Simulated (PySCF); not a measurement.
C₃H₉O, charge +1, singlet, geometry from GFN2-xTB; PySCF with SVWN5/def2-SV(P).

Starting point, a job that works:

Here is a job for PySCF.
```python
from pyscf import gto, scf, dft

mol = gto.Mole()
mol.atom = '''
    O     0.055860   -0.683295    0.107833
    C    -0.012671    0.787353    0.041156
    C     1.383552   -1.240263   -0.035699
    C    -1.466050    1.193338   -0.026071
    H     0.461946    1.147552    0.955865
    H     0.549215    1.139493   -0.828412
    H     1.304079   -2.323401    0.045147
    H     1.839526   -0.965594   -0.987662
    H     1.992555   -0.865917    0.786309
    H    -1.934765    0.853175   -0.947307
    H    -2.018117    0.804241    0.825532
    H    -1.534529    2.277279   -0.000677
    H    -0.535775   -1.043035   -0.587769
'''
mol.basis = 'def2-sv(p)'
mol.charge = 1
mol.spin = 0
mol.verbose = 4
mol.build()

mf = dft.RKS(mol)
mf.xc = 'lda,vwn'
mf.kernel()
```

It converges to -192.79963 Eh.

Edit:
```diff
 mol.spin = 0
+mol.max_memory = 4
 mol.build()
```

### Question
Predict the outcome of the edited job.

### Answer
max_memory was typed in GB, but PySCF reads MB. The program accepts it and gives the same energy as the correct input, -192.79963 Eh, so here the slip does no harm to the result, though the run is slower (roughly 20 s against 7 s on shared cores).

Edit:
```diff
 mol.atom = '''
-    O     0.055860   -0.683295    0.107833
-    C    -0.012671    0.787353    0.041156
-    C     1.383552   -1.240263   -0.035699
-    C    -1.466050    1.193338   -0.026071
-    H     0.461946    1.147552    0.955865
-    H     0.549215    1.139493   -0.828412
-    H     1.304079   -2.323401    0.045147
-    H     1.839526   -0.965594   -0.987662
-    H     1.992555   -0.865917    0.786309
-    H    -1.934765    0.853175   -0.947307
-    H    -2.018117    0.804241    0.825532
-    H    -1.534529    2.277279   -0.000677
-    H    -0.535775   -1.043035   -0.587769
+O     0.10556059   -1.29124053    0.20377431
+C    -0.02394551    1.48788123    0.07777317
+C     2.61453529   -2.34375773   -0.06746211
+C    -2.77043387    2.25508239   -0.04926716
+H     0.87295103    2.16855947    1.80632384
+H     1.03786569    2.15332920   -1.56547176
+H     2.46435157   -4.39059162    0.08531530
+H     3.47620055   -1.82470792   -1.86640993
+H     3.76538267   -1.63634624    1.48590805
+H    -3.65617638    1.61226731   -1.79015086
+H    -3.81368770    1.51979547    1.56002973
+H    -2.89983941    4.30343328   -0.00128014
+H    -1.01246792   -1.97105026   -1.11072240
 '''
```

### Question
What does the program do after this edit?

### Answer
Coordinates in bohr were typed where the program reads ångström. The run doesn't converge: `SCF not converged.`.

Edit:
```diff
 mol.atom = '''
-    O     0.055860   -0.683295    0.107833
-    C    -0.012671    0.787353    0.041156
-    C     1.383552   -1.240263   -0.035699
-    C    -1.466050    1.193338   -0.026071
-    H     0.461946    1.147552    0.955865
-    H     0.549215    1.139493   -0.828412
-    H     1.304079   -2.323401    0.045147
-    H     1.839526   -0.965594   -0.987662
-    H     1.992555   -0.865917    0.786309
-    H    -1.934765    0.853175   -0.947307
-    H    -2.018117    0.804241    0.825532
-    H    -1.534529    2.277279   -0.000677
-    H    -0.535775   -1.043035   -0.587769
+O     0.05586026   -0.68329506    0.10783272
+C    -0.01267142    0.78735284    0.04115579
+C     1.38355249   -1.24026318   -0.03569941
+C    -1.46605047    1.19333821   -0.02607106
+H     0.46194579    1.14755225    0.95586541
+H     0.54921487    1.13949274   -0.82841198
+H     1.30407869   -2.32340103    0.04514691
+H     1,83952611   -0.96559385   -0.98766160
+H     1.99255470   -0.86591714    0.78630868
+H    -1.93476522    0.85317512   -0.94730704
+H    -2.01811662    0.80424113    0.82553218
+H    -1.53452893    2.27727882   -0.00067742
+H    -0.53577495   -1.04303488   -0.58776898
 '''
```

### Question
Predict the outcome of the edited job.

### Answer
A coordinate of atom 8 has a decimal comma. The run doesn't converge: `SCF not converged.`.
